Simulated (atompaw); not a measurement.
LDA (PW92) PAW (atompaw) dataset for iron, scalar-relativistic all-electron reference.

atompaw 4.2.0.5 input, output lines left out:

```
Fe 26
LDA-PW scalarrelativistic loggrid 1500 logderivrange -8 5 326
4 4 3 0 0 0
4 0 0
4 1 0
3 2 6
0 0 0
c
c
c
v
c
v
v
v
2
1.75 1.40 1.65 1.55
y
0.2
n
n
y
0.4
n
custom rrkj gramschmidtortho sinc
3 -0.5 vpsmatchnc
1.75
1.75
1.00
1.40
1.75
0.90
```

All-electron outer shells of the reference configuration (LDA (PW92), scalar-relativistic, ld1.x):

| shell | level (eV) | outermost node (bohr) | outermost maximum (bohr) |
| --- | --- | --- | --- |
| 3s | -112.05 | 0.33 | 0.70 |
| 3p | -78.48 | 0.30 | 0.72 |
| 3d | -26.04 | – | 0.71 |
| 4s | -20.36 | 1.00 | 2.15 |
| 4p | -14.32 | 1.08 | 2.53 |

**Question.** Does the generator finish with these settings?

**Answer.** No. atompaw 4.2.0.5 stopped with "atompaw: The overlap operator has at least one negative eigenvalue!": the overlap operator built from these waves and projectors is not positive definite.

Run time: the atompaw run behind this lasted 0.79 s of wall time on one thread (processor not recorded).
